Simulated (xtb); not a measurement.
H4O4Ti, charge +1, doublet, geometry from GFN2-xTB (such geometries of metal compounds can be far from the true shape) (the multiplicity is a formal guess). This is the Ti(OH)₄ cation in a symmetric tetrahedral shape with linear Ti–O–H. The run spreads the hole evenly over three degenerate orbitals, with fractional occupations; a distorted shape with a localised hole wasn't tried.

Here is a job for xtb.
```
$ xtb coord --gfn 0 --chrg 1 --uhf 1 --json

# file coord
$coord
     -0.0000000000       0.0000000000      -0.0000000000  ti
      2.7037125759      -0.6212737118      -1.6900685471  o
      4.2221492800      -0.9701883026      -2.6392308875  h
      0.7925642703       0.8908611714       3.0216853958  o
      1.2376776560       1.3911792587       4.7186993857  h
     -1.6490503219       2.4003472066      -1.4392153220  o
     -2.5751763151       3.7484103607      -2.2474955185  h
     -1.8472265242      -2.6699346663       0.1075984733  o
     -2.8846506020      -4.1694013169       0.1680270204  h
$end
```

**Question.** What does this run give for the partial charges in atom order, total energy?

**Answer.** 
| Quantity | Value |
|---|---|
| partial charges in atom order | Ti1 1.73, O2 -0.72, H3 0.53, O4 -0.72, H5 0.53, O6 -0.72, H7 0.53, O8 -0.72, H9 0.53 |
| total energy | -15.1715 Eh |
